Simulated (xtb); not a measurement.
C2H6Al2F4, singlet, geometry from GFN2-xTB (such geometries of metal compounds can be far from the true shape); GFN1-xTB in xtb.

xtb was given this input:
```
$ xtb mol.xyz --gfn 1 --hess --json

# file mol.xyz
14

Al     1.25537555    -0.04520550     0.01841484
Al    -1.25542875     0.04521618     0.01430249
C     -0.08384632     1.75854606    -0.19075182
H      0.88234424     2.03687963     0.27891306
H     -0.80184652     2.46316570     0.25456678
H     -0.00085581     2.03168938    -1.24984540
F      1.95803689     0.04930675     1.50313152
F      2.19298523     0.17648401    -1.31401683
C      0.08446437    -1.75867018    -0.18932952
H     -0.88324881    -2.03669797     0.27737232
H      0.80101176    -2.46299805     0.25878191
H      0.00491839    -2.03250526    -1.24850878
F     -1.96291507    -0.04832707     1.49678753
F     -2.18870037    -0.17734453    -1.32102635
```

Question: Write the output that xtb gives for this input, abridged.

Answer: 
```
   ID    Z sym.   atoms
    1   13 Al     1, 2
    2    6 C      3, 9
    3    1 H      4-6, 10-12
    4    9 F      7, 8, 13, 14

           -------------------------------------------------
          |                Calculation Setup                |
           -------------------------------------------------

           -------------------------------------------------
          |                 G F N 1 - x T B                 |
           -------------------------------------------------

          ...................................................
          :                      SETUP                      :
          :.................................................:
          :  # basis functions                  56          :
          :  # atomic orbitals                  54          :
          :  # shells                           30          :
          :  # electrons                        48          :
          :  # halogen bonds                     0          :
          :  max. iterations                   250          :
          :  Hamiltonian                  GFN1-xTB          :
          :  restarted?                      false          :
          :  GBSA solvation                  false          :
          :  PC potential                    false          :
          :  electronic temp.          300.0000000     K    :
          :  accuracy                    1.0000000          :
          :  -> integral cutoff          0.2500000E+02      :
          :  -> integral neglect         0.1000000E-07      :
          :  -> SCF convergence          0.1000000E-05 Eh   :
          :  -> wf. convergence          0.2000000E-04 e    :
          :  Broyden damping             0.4000000          :
          :  net charge                          0          :
          :  unpaired electrons                  0          :
          ...................................................

 iter      E             dE          RMSdq      gap      omega  full diag
   1    -30.9582165 -0.309582E+02  0.745E+00    4.46       0.0  T
   2    -30.9893349 -0.311184E-01  0.425E+00    4.17       1.0  T
   3    -30.9888232  0.511695E-03  0.784E-01    4.36       1.0  T
   4    -30.9900189 -0.119571E-02  0.751E-02    4.23       1.0  T
   5    -30.9900478 -0.289437E-04  0.245E-02    4.24       1.1  T
   6    -30.9900515 -0.371062E-05  0.298E-03    4.24       9.0  T
   7    -30.9900517 -0.177710E-06  0.366E-04    4.24      73.0  T
   8    -30.9900517 -0.197296E-08  0.167E-04    4.24     160.0  T
   9    -30.9900517 -0.507320E-09  0.161E-05    4.24    1658.3  T

   *** convergence criteria satisfied after 9 iterations ***

         :::::::::::::::::::::::::::::::::::::::::::::::::::::
         ::                     SUMMARY                     ::
         :::::::::::::::::::::::::::::::::::::::::::::::::::::
         :: total energy             -30.857747828431 Eh    ::
         :: gradient norm              0.037478129000 Eh/a0 ::
         :: HOMO-LUMO gap              4.239326932632 eV    ::
         ::.................................................::
         :: SCC energy               -30.990051724982 Eh    ::
         :: -> electrostatic           0.107359303843 Eh    ::
         :: repulsion energy           0.137572546089 Eh    ::
         :: dispersion energy         -0.005268649538 Eh    ::
         :: halogen bond corr.         0.000000000000 Eh    ::
         :: add. restraining           0.000000000000 Eh    ::
         :: total charge               0.000000000000 e     ::
         :::::::::::::::::::::::::::::::::::::::::::::::::::::

           -------------------------------------------------
          |                Numerical Hessian                |
           -------------------------------------------------
step length          :   0.00500
SCC accuracy         :   0.30000
Hessian scale factor :   1.00000
frozen atoms in %    :   0.00000    0
RMS gradient         :   0.03748 !! INCOMPLETELY OPTIMIZED GEOMETRY !!
estimated CPU  time      0.04 min

writing file <hessian>.

 projected vibrational frequencies (cm⁻¹)
eigval :       -0.00    -0.00    -0.00     0.00     0.00     0.00
eigval :     -206.58    41.01    99.60   109.13   121.57   127.73
eigval :      132.78   162.18   172.65   189.09   192.85   214.36
eigval :      246.66   264.66   394.62   417.11   481.73   518.66
eigval :      580.93   609.33   626.26   654.28   730.59   738.73
eigval :     1217.46  1223.47  1379.84  1381.37  1412.13  1412.80
eigval :     2804.59  2805.52  2910.59  2912.36  2951.62  2952.69
           -------------------------------------------------
          |                Property Printout                |
           -------------------------------------------------

    * Orbital Energies and Occupations

         #    Occupation            Energy/Eh            Energy/eV
      -------------------------------------------------------------
         1        2.0000           -0.8295798             -22.5740
       ...           ...                  ...                  ...
        12        2.0000           -0.5355111             -14.5720
        13        2.0000           -0.5347454             -14.5512
        14        2.0000           -0.5276806             -14.3589
        15        2.0000           -0.5260145             -14.3136
        16        2.0000           -0.5197347             -14.1427
        17        2.0000           -0.5182023             -14.1010
        18        2.0000           -0.5174022             -14.0792
        19        2.0000           -0.5145375             -14.0013
        20        2.0000           -0.5142747             -13.9941
        21        2.0000           -0.5107343             -13.8978
        22        2.0000           -0.5090043             -13.8507
        23        2.0000           -0.4898418             -13.3293
        24        2.0000           -0.4433587             -12.0644 (HOMO)
[...]
  17: 12.04  18: 12.62  19: 12.41  20: 15.89  21: 15.86  22: 10.17  23:  9.01  24:  7.69
  25:  3.38  26:  4.13  27: 20.56  28: 22.11  29: 22.99  30: 22.71  31:  2.65  32:  2.89
  33:  1.65  34:  1.63  35:  1.68  36:  1.68  37:  1.72  38:  1.69  39:  1.67  40:  1.65
  41:  1.89  42:  1.89
 IR intensities (km·mol⁻¹)
   1:  0.02   2:  0.00   3:  0.00   4:  0.01   5:  0.05   6:  0.02   7:  0.38   8: 11.01
   9:  0.63  10: 15.38  11:  0.88  12:  0.01  13:  4.80  14: 53.95  15: 39.54  16: 59.22
  17:  5.13  18:  0.00  19:  0.22  20:187.14  21:  0.41  22:193.60  23:616.28  24:  0.27
  25:  5.37  26:103.03  27:295.01  28:  8.09  29:  4.53  30:506.66  31:  0.30  32: 22.75
  33:  4.20  34:  7.79  35:  8.83  36:  2.27  37:  2.23  38: 31.64  39: 34.16  40:  0.08
  41:  3.18  42: 33.05
 Raman intensities (Ä⁴*amu⁻¹)
   1:  0.00   2:  0.00   3:  0.00   4:  0.00   5:  0.00   6:  0.00   7:  0.00   8:  0.00
   9:  0.00  10:  0.00  11:  0.00  12:  0.00  13:  0.00  14:  0.00  15:  0.00  16:  0.00
  17:  0.00  18:  0.00  19:  0.00  20:  0.00  21:  0.00  22:  0.00  23:  0.00  24:  0.00
  25:  0.00  26:  0.00  27:  0.00  28:  0.00  29:  0.00  30:  0.00  31:  0.00  32:  0.00
  33:  0.00  34:  0.00  35:  0.00  36:  0.00  37:  0.00  38:  0.00  39:  0.00  40:  0.00
  41:  0.00  42:  0.00
 output can be read by thermo (or use thermo option).
 writing <g98.out> molden fake output.
 recommended (thermochemical) frequency scaling factor: 1.0
           -------------------------------------------------
          |             Thermodynamic Functions             |
           -------------------------------------------------

c2  symmetry found (for desy threshold:  0.10E+00) used in thermo

          ...................................................
          :                      SETUP                      :
          :.................................................:
          :  # frequencies                          35      :
          :  # imaginary freq.                       1      :
          :  linear?                             false      :
          :  only rotor calc.                    false      :
          :  symmetry                               c2      :
          :  rotational number                       2      :
          :  scaling factor                  1.0000000      :
          :  rotor cutoff                   50.0000000 cm⁻¹ :
          :  imag. cutoff                  -20.0000000 cm⁻¹ :
          :.................................................:

    mode    ω/cm⁻¹     T·S(HO)/kcal·mol⁻¹    T·S(FR)/kcal·mol⁻¹   T·S(vib)
   ------------------------------------------------------------------------
       1     41.01    -1.55326 ( 31.16%)    -1.11500 ( 68.84%)    -1.25155
       2     99.60    -1.03226 ( 94.03%)    -0.85230 (  5.97%)    -1.02151
       3    109.13    -0.97921 ( 95.78%)    -0.82522 (  4.22%)    -0.97271
       4    121.57    -0.91689 ( 97.22%)    -0.79326 (  2.78%)    -0.91346
       5    127.73    -0.88845 ( 97.71%)    -0.77861 (  2.29%)    -0.88593
       6    132.78    -0.86623 ( 98.03%)    -0.76713 (  1.97%)    -0.86428
       7    162.18    -0.75260 ( 99.10%)    -0.70790 (  0.90%)    -0.75220
       8    172.65    -0.71746 ( 99.30%)    -0.68936 (  0.70%)    -0.71727
       9    189.09    -0.66688 ( 99.51%)    -0.66243 (  0.49%)    -0.66686
      10    192.85    -0.65600 ( 99.55%)    -0.65659 (  0.45%)    -0.65600
      11    214.36    -0.59816 ( 99.70%)    -0.62528 (  0.30%)    -0.59824
      12    246.66    -0.52306 ( 99.83%)    -0.58371 (  0.17%)    -0.52316
      13    264.66    -0.48623 ( 99.87%)    -0.56285 (  0.13%)    -0.48633
   ------------------------------------------------------------------------

   temp. (K)  partition function   enthalpy   heat capacity  entropy
                                   cal/mol     cal/K/mol   cal/K/mol   J/K/mol
 298.15  VIB  0.222E+05             6370.219     35.313     40.157
         ROT  0.336E+06              888.752      2.981     28.271
         INT  0.747E+10             7258.971     38.294     68.427
         TR   0.196E+28             1481.254      4.968     41.101
         TOT                        8740.2251    43.2624   109.5282   458.2658

       T/K    H(0)-H(T)+PV         H(T)/Eh          T*S/Eh         G(T)/Eh
   ------------------------------------------------------------------------
    298.15    0.139284E-01    0.895430E-01    0.520404E-01    0.375027E-01
   ------------------------------------------------------------------------

         :::::::::::::::::::::::::::::::::::::::::::::::::::::
         ::                  THERMODYNAMIC                  ::
         :::::::::::::::::::::::::::::::::::::::::::::::::::::
         :: total free energy         -30.820245171845 Eh   ::
         ::.................................................::
         :: total energy              -30.857747828431 Eh   ::
         :: zero point energy           0.075614580785 Eh   ::
         :: G(RRHO) w/o ZPVE           -0.038111924199 Eh   ::
         :: G(RRHO) contrib.            0.037502656586 Eh   ::
         :::::::::::::::::::::::::::::::::::::::::::::::::::::
imag cut-off (cm-1) :    5.00
 found            1  significant imaginary frequency
 writing imag mode distorted coords to xtbhess.xyz
 for further optimization.

           -------------------------------------------------
          | TOTAL ENERGY              -30.857747828431 Eh   |
          | TOTAL ENTHALPY            -30.768204812362 Eh   |
          | TOTAL FREE ENERGY         -30.820245171845 Eh   |
          | GRADIENT NORM               0.037478114966 Eh/α |
          | HOMO-LUMO GAP               4.239327066012 eV   |
           -------------------------------------------------
########################################################################
[WARNING] Runtime exception occurred
-1- hessian_numhess: Hessian on incompletely optimized geometry!
########################################################################

normal termination of xtb
```
